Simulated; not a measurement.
Q: Coulomb parameter of the 6d shell of neutral seaborgium in the model configuration [Rn] 5f14 6d2 7s2 7p2, as a second difference U = [E(n + 0.5) + E(n - 0.5) - 2 E(n)] / (0.5)^2 with all orbitals relaxed. "Bare": the charge of the atom changes with n. "Screened": the 7p shell takes up the change at fixed total charge, which measures U(6d,6d) + U(7p,7p) - 2 U(6d,7p). Method: scalar-relativistic Kohn-Sham, SCAN, spin-unpolarised, spherical densities, finite nucleus; meta-GGA in the generalised Kohn-Sham scheme; Fermi nuclear charge, rms radius 5.97 fm (estimated from 0.836 A^(1/3) + 0.57 fm); computed with a radial shooting solver on a logarithmic mesh with Libxc functionals. Estimate both.

A: U(bare) = 7.891 eV, U(screened by 7p) = 1.680 eV, against the Slater integral F0(6d,6d) = 11.845 eV with frozen orbitals. The step up makes a negative ion, whose loosely bound charge lowers the bare value.

Cost: 5 timed runs behind this took 0.25 to 0.32 s of wall time each (median 0.26 s), on one thread (processor not recorded).
